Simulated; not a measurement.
A nudged elastic band was laid between two geometries of F3HSi + H3N (9 atoms, charge 0, multiplicity 1).

Theory: UKS B3LYP-D4/def2-SVP.

```yaml
movable_images: 5
climbing_image: yes
spring: 5.0 eV/Å²
optimiser: quadratic models (default)
start_path: through a guess of the saddle point
force_threshold: 0.05 eV/Å
iteration_limit: 60
end_points: relaxed
```

First end point:

```xyz
9
Properties=species:S:1:pos:R:3
Si -0.867 -0.976 -0.350
H 0.410 -1.688 -0.294
F -2.039 -1.991 -0.759
F -1.264 -0.339 1.070
F -0.853 0.199 -1.446
H 1.858 0.553 0.454
N 1.313 1.413 0.515
H 0.573 1.264 1.200
H 0.868 1.565 -0.389
```

Last end point:

```xyz
9
Properties=species:S:1:pos:R:3
Si -1.227 0.030 -0.294
H 2.709 -1.418 0.931
F -1.096 -1.187 -1.329
F -1.729 -0.502 1.132
F -2.416 0.950 -0.865
H 2.118 -0.994 0.701
N 0.266 0.795 -0.108
H 0.495 1.329 0.723
H 0.880 0.998 -0.889
```

Question: Which bonds break or form, and what moves?

Answer: Bonds broken: Si1–H2, H6–N7. Bonds formed: Si1–N7, H2–H6. F3HSi + H3N becomes F3H2NSi + H2.

Question: Give the energies along the band, and the barrier.

Answer: The forces met the threshold. The highest image is number 3 of 0 to 6, 155.8 kJ/mol above the first end and 194.8 kJ/mol above the last; the last end lies 39.0 kJ/mol below the first. Neighbouring images differ by up to 1.8 eV, so the band resolves the path poorly. A vibrational analysis at the climbing image gives one clearly imaginary mode, 1470i cm⁻¹: a first-order saddle point. The orbitals were unrestricted but ended closed-shell.

| image | path coordinate (Å) | energy (kJ/mol) | Si1–H2 (Å) | H6–N7 (Å) | Si1–N7 (Å) |
| --- | --- | --- | --- | --- | --- |
| 0 | 0.00 | 0.0 | 1.46 | 1.02 | 3.35 |
| 1 | 1.22 | 10.4 | 1.46 | 1.02 | 3.18 |
| 2 | 2.45 | 22.1 | 1.50 | 1.02 | 2.10 |
| 3 | 3.67 | 155.8 | 1.77 | 1.28 | 1.85 |
| 4 | 4.77 | -17.2 | 2.69 | 2.20 | 1.69 |
| 5 | 5.87 | -38.0 | 3.74 | 2.70 | 1.69 |
| 6 | 6.97 | -39.0 | 4.37 | 2.70 | 1.69 |

Question: What is the geometry of the highest image?

Answer: 
```xyz
9
Properties=species:S:1:pos:R:3:forces:R:3
Si -0.648 -0.387 -0.109 0.02 -0.01 0.01
H 0.694 -1.345 0.542 -0.01 -0.01 0.00
F -0.582 -1.368 -1.389 0.00 0.00 -0.01
F -1.419 -0.745 1.264 0.00 0.00 0.01
F -1.741 0.670 -0.700 -0.01 0.00 -0.01
H 1.145 -0.365 0.428 0.00 0.01 0.00
N 0.771 0.796 0.045 0.00 0.01 0.00
H 0.661 1.536 0.745 0.00 0.00 0.00
H 1.118 1.208 -0.826 0.00 0.00 0.00
```

The run took 2.6 min on 2 threads of Intel(R) Xeon(R) Platinum 8375C CPU @ 2.90GHz (Ice Lake) (shared host), peak memory 0.28 GiB.
